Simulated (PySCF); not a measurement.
## NaAc: frontier orbitals

PBE0 at R = 3.777 Å; PySCF, spin-free X2C with a Gaussian nucleus, basis sets Na ANO-RCC-VDZP, Ac ANO-RCC-VDZP. State: triplet, about 0.0 electrons in the 5f shell (Mulliken), a second solution, started from another occupation. Only the outer orbitals are listed, counted within each symmetry.

```json
{"spin": "α", "orbital": "10π", "occ.": "1", "ε (eV)": "-21.87", "on Na (%)": "0", "main shells (%)": "100 Ac p"}
{"spin": "α", "orbital": "10π", "occ.": "1", "ε (eV)": "-21.86", "on Na (%)": "0", "main shells (%)": "100 Ac p"}
{"spin": "α", "orbital": "18σ", "occ.": "1", "ε (eV)": "-21.82", "on Na (%)": "0", "main shells (%)": "100 Ac p"}
{"spin": "α", "orbital": "19σ", "occ.": "1", "ε (eV)": "-4.87", "on Na (%)": "29", "main shells (%)": "69 Ac s, 25 Na s"}
{"spin": "α", "orbital": "20σ", "occ.": "1", "ε (eV)": "-3.34", "on Na (%)": "46", "main shells (%)": "45 Na s, 20 Ac s, 19 Ac d"}
{"spin": "α", "orbital": "11π", "occ.": "1", "ε (eV)": "-3.28", "on Na (%)": "5", "main shells (%)": "95 Ac d"}
{"spin": "α", "orbital": "11π", "occ.": "0", "ε (eV)": "-1.49", "on Na (%)": "20", "main shells (%)": "79 Ac d, 20 Na p"}
{"spin": "α", "orbital": "5δ", "occ.": "0", "ε (eV)": "-1.45", "on Na (%)": "9", "main shells (%)": "89 Ac d"}
{"spin": "α", "orbital": "5δ", "occ.": "0", "ε (eV)": "-1.40", "on Na (%)": "0", "main shells (%)": "100 Ac d"}
{"spin": "β", "orbital": "10π", "occ.": "1", "ε (eV)": "-21.78", "on Na (%)": "0", "main shells (%)": "100 Ac p"}
{"spin": "β", "orbital": "10π", "occ.": "1", "ε (eV)": "-21.32", "on Na (%)": "0", "main shells (%)": "100 Ac p"}
{"spin": "β", "orbital": "18σ", "occ.": "1", "ε (eV)": "-21.27", "on Na (%)": "0", "main shells (%)": "100 Ac p"}
{"spin": "β", "orbital": "19σ", "occ.": "1", "ε (eV)": "-4.20", "on Na (%)": "20", "main shells (%)": "77 Ac s, 15 Na s"}
{"spin": "β", "orbital": "20σ", "occ.": "0", "ε (eV)": "-1.77", "on Na (%)": "51", "main shells (%)": "50 Na s, 27 Ac d, 14 Ac p"}
{"spin": "β", "orbital": "11π", "occ.": "0", "ε (eV)": "-1.27", "on Na (%)": "16", "main shells (%)": "78 Ac d, 15 Na p"}
{"spin": "β", "orbital": "5δ", "occ.": "0", "ε (eV)": "-0.96", "on Na (%)": "0", "main shells (%)": "100 Ac d"}
```

Q: Which are the highest filled and the lowest empty level, where do they sit, and how wide is the gap?

A: Highest filled α 11π at -3.28 eV (in %: 95 Ac d); lowest empty β 20σ at -1.77 eV (in %: 50 Na s, 27 Ac d, 14 Ac p); the gap at PBE0 is 1.51 eV.

| Quantity | Value |
| --- | --- |
| bond order (Mayer) | 0.93 |
| ⟨S²⟩ | 2.036 |
| charge on Na (Mulliken, basis-dependent) | 0.00 |
| charge on Na (Löwdin, basis-dependent) | -0.18 |
| dipole moment (positive dipole means Na(−)Ac(+)) | -0.81 D |

These are scalar-relativistic numbers at best; spin–orbit coupling would shift them, the dissociation energy most.
